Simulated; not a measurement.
`N[CH2][Zn][AsH2]` + `S[S][GeH3]` → `[GeH3][S]S[AsH2]` + `N[CH2][ZnH]`  (cleavage of the As–Zn bond)

Isolated molecules relaxed with PBE0-D4/def2-TZVP; ΔE leaves out vibrations. CBS: MP2 limit from def2 TZ/QZ plus the TZ coupled-cluster correction, frozen cores. DFT in def2-TZVPP. HSE06 is defined as in plane-wave codes. For As, Ge outer-core shells are correlated without core-valence functions, which leaves a few kJ/mol of doubt a bond. Scalar relativity is left out up to krypton. Each species was taken in one conformer, which may not be the lowest.

`N[CH2][Zn][AsH2]`:

Cartesian coordinates in Å:
```
N 0.028 -1.200 1.689
C -0.181 -1.194 0.240
Zn -0.060 0.648 -0.454
As 0.096 2.908 -1.212
H -0.733 -0.739 2.169
H 0.063 -2.147 2.050
H 0.651 -1.729 -0.231
H -1.099 -1.699 -0.097
H -0.333 2.463 -2.608
H 1.569 2.689 -1.547
```

`S[S][GeH3]`:

Cartesian coordinates in Å:
```
S 1.979 0.894 0.551
S 0.917 -0.839 0.876
Ge -1.031 -0.247 -0.044
H 2.473 0.595 -0.666
H -0.808 0.025 -1.539
H -1.979 -1.440 0.163
H -1.553 1.011 0.660
```

`[GeH3][S]S[AsH2]`:

Z-matrix (Å, degrees):
```
Ge
S 1 2.232
H 1 1.536 2 108.1
H 1 1.537 2 106.6 3 119.5
H 1 1.534 2 108.9 3 -120.2
S 2 2.060 1 98.8 3 59.7
As 6 2.254 2 101.3 1 -86.6
H 7 1.525 6 93.5 2 152.4
H 7 1.526 6 96.2 2 -115.5
```

`N[CH2][ZnH]`:

```xyz
8

N    -0.519   -0.171    1.117
C    -0.404    0.210   -0.295
Zn    1.295   -0.431   -1.039
H     0.172    0.305    1.680
H    -1.423    0.090    1.494
H    -0.568    1.280   -0.493
H    -1.184   -0.321   -0.854
H     2.630   -0.961   -1.610
```

```
             level  ΔE (kJ/mol)
           r2SCAN0         54.8
             HSE06         54.3
           LC-ωPBE         54.2
     CCSD/def2-SVP         64.7
  CCSD(T)/def2-SVP         61.7
   CCSD/def2-TZVPP         53.5
CCSD(T)/def2-TZVPP         50.0
      HF/CBS(def2)         62.8
```

Task: What does CCSD(T)/CBS give? (Best estimate.)

Result: Computed: +55.4 kJ/mol. The listed levels differ from it by -0.6, -1.1, -1.2, 9.3, 6.3, -1.9, -5.4, 7.4 kJ/mol.

Task: What do rigid-rotor, harmonic-oscillator terms from PBE0-D4/def2-TZVP frequencies (298.15 K, 1 bar) make of the CCSD(T)/CBS value? (An estimate is asked.)

Result: Computed: ΔZPE = -2.5 kJ/mol, ΔH = +51.7 kJ/mol, ΔS = -17 J/(mol·K), ΔG = +56.8 kJ/mol. Modes under 50 cm⁻¹ make the entropy rough.

Largest T1 diagnostic among the species: 0.014.

In def2-TZVPP, CCSD(T) changes the Hartree–Fock value by −12.2 kJ/mol (the triples alone add −3.5 kJ/mol) and MP2 by −14.5 kJ/mol. The D4 term adds −10.2 kJ/mol with B3LYP and −5.3 kJ/mol with PBE0; it sums over pairs of atoms, weighted by their polarisabilities, and B3LYP, whose exchange is more repulsive, gets the larger term.

CCSD(T)/CBS has its own doubt, a few kJ/mol and more with outer-core shells, so smaller differences from it don't rank the levels.

B3LYP here is the variant with VWN-RPA as its local correlation; programs differ in this.

Wall-clock times of runs on species here (7 to 10 atoms): LC-wPBE/def2-TZVPP single point (4 runs), 2.1 to 10 s each; PBE0-D4/def2-TZVPP single point (4 runs), 2.8 to 11 s each; CCSD(T)/def2-SVP single point (2 runs), 6.5 to 11 s each; PBE0-D4/def2-TZVP relaxation (4 runs), 21 s to 2.4 min each; CCSD(T)/def2-TZVPP single point (2 runs), 1.8 to 1.9 min each; PBE0-D4/def2-TZVP vibrational analysis (4 runs), 1.8 to 3.4 min each. They ran on 2 to 4 threads of various AMD EPYC, Arm Neoverse and Intel Xeon processors. The hosts were shared, so the times are rough. The program was a development build.
